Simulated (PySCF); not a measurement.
Lowest empty level (eV) of eight silicon and germanium compounds: PBE beside HF, computed with PySCF for isolated molecules in the bases named; differences from unrounded values. The eight are the first of their class met in an unordered collection, after screening for sound electronic states; none was chosen by its value. Each molecule has one DFT geometry for both levels.

| molecule | basis | HF | PBE | difference |
|---|---|---|---|---|
| Si(Cl)3(SiH3) (Cl3H3Si2), SMILES [Si](Cl)(Cl)(Cl)[SiH3] | def2-TZVP | 2.89 | -1.54 | -4.43 |
| Si(F)2(NCO)(OH) (CHF₂NO₂Si), SMILES O=C=N[Si](O)(F)F | def2-TZVP | 2.98 | -1.04 | -4.02 |
| H8N2Si2, SMILES N[SiH](N)[SiH3] | def2-TZVP | 3.15 | -0.56 | -3.71 |
| FGeH₆NSi, SMILES [GeH3][NH][SiH2]F | def2-TZVP | 2.99 | -0.79 | -3.78 |
| germylsulfanylgermane (Ge₂H₆S), SMILES [GeH3][S][GeH3] | def2-TZVP | 2.96 | -1.15 | -4.11 |
| CH4ClNOSi2, SMILES O[Si@@]1(Cl)N=C[SiH2]1 | def2-TZVP | 2.58 | -2.56 | -5.14 |
| H8N2OSi2, SMILES [Si@H](O)(N[SiH3])N | def2-TZVP | 3.33 | -0.31 | -3.64 |
| C₂H₅ClGeO, SMILES [Cl][GeH]1[CH2]O[CH2]1 | def2-TZVP | 3.15 | -1.15 | -4.30 |

PBE lies below HF in 8 and above it in 0 of the eight; the mean signed difference is -4.14 and the largest -5.14 eV.
